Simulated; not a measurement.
Ideal-gas functions of BClH$_{2}$OSi (`ClB1O[SiH2]1`) at 800 K and 1 bar, from a frequency run at PBE0-D4/def2-TZVP.

Molar mass 92.37 g/mol, point group Cs (symmetry number 1), electronic degeneracy 1, moments of inertia 25.246, 229.08, 248.329 u Å². Harmonic wavenumbers (cm⁻¹, unscaled): 264, 266, 451, 559, 615, 633, 724, 962, 1023, 1400, 2242, 2260.

Use S(trans) = R[1.5 ln M + 2.5 ln T − 1.1517]; rotational temperatures θ = 24.2544 K / I; S(rot) = R[ln(√π/σ · √(T³/θAθBθC)) + 1.5]; for each mode x = 1.438777 ν̃/T, S = R[x/(eˣ − 1) − ln(1 − e⁻ˣ)] and H = RT x/(eˣ − 1); 1 cm⁻¹ = 0.0119627 kJ/mol; R = 8.31446 J/(mol·K).

Problem. By hand: the entropy, in J/(mol·K).

Solution. Translation 185.8. Rotation: θ = 0.9607, 0.1059, 0.0977 K, giving 119.8. Vibration, mode by mode: 14.59, 14.52, 10.28, 8.61, 7.89, 7.67, 6.68, 4.72, 4.33, 2.54, 0.75, 0.73, in all 83.3. Electronic 0.0. Sum 388.9 J/(mol·K).

Problem. By hand: H − E and G − E in kJ/mol, counted from the electronic energy.

Solution. Zero-point energy ½ × 11399 × 0.0119627 = 68.2; thermal vibration 36.2; translation, rotation and pV give 4 RT = 26.6. H − E = 131.0 kJ/mol, and G − E = 131.0 − 800 × 388.9/1000 = -180.1 kJ/mol.

Vibration gives 21 % of the entropy.

Wall times of runs on this molecule (6 atoms): PBE0-D4/def2-TZVP relaxation, 18 s; PBE0-D4/def2-TZVP vibrational analysis, 57 s. They ran on 2 threads of Arm Neoverse V2. The hosts were shared, and the program was a development build.
